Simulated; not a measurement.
Input (RPA@PBE/cc-pVQZ):

Input:
```yaml
crystal:
  periodic: [false, false, false]
  atoms:
    - {symbol: O, position_ang: [1.15230197, -0.04300574, 0.03429933]}
    - {symbol: C, position_ang: [-0.04514173, 0.30991463, 0.00244234]}
    - {symbol: O, position_ang: [-1.09223509, -0.36937562, -0.03754919]}
    - {symbol: H, position_ang: [-0.20968472, 1.43956304, 0.01134476]}
basis:
  gaussian:
    orbitals: cc-pVQZ
hamiltonian:
  xc: pbe
total_charge: -1
magnetization: {spin_polarized: false}
correlation: {method: rpa, electrons: outside_noble_gas}
```

Output:

```
Functional definition: PBE
integrals: 0.30 GiB planned
1192 factors; integrals over basis functions are off by at most 7.9e-4 eV
mean field: 0.86 GiB planned
mean field evaluation 1: about -5144.9763 eV, gradient 1.7e1 eV
mean field evaluation 2: about -5144.9736 eV, gradient 1.7e1 eV
mean field evaluation 4: about -5145.4642 eV, gradient 4.8e0 eV
mean field evaluation 8: about -5145.5100 eV, gradient 4.4e-2 eV
mean field evaluation 16: about -5145.5101 eV, gradient 3.2e-6 eV
mean field -5145.51005025 eV, -189.0940065948 hartree, gradient 3.2e-6 eV, S^2 0.000000; 0 other end points of the search recorded, 0 dependent functions left out
3 core orbitals not correlated
reference -5122.28712530 eV, -188.2405798440 hartree; 9, 9 occupied and 183, 183 virtual orbitals, 1192 factors
Total energy: -5150.93993682 eV, -189.2935512456 hartree
```
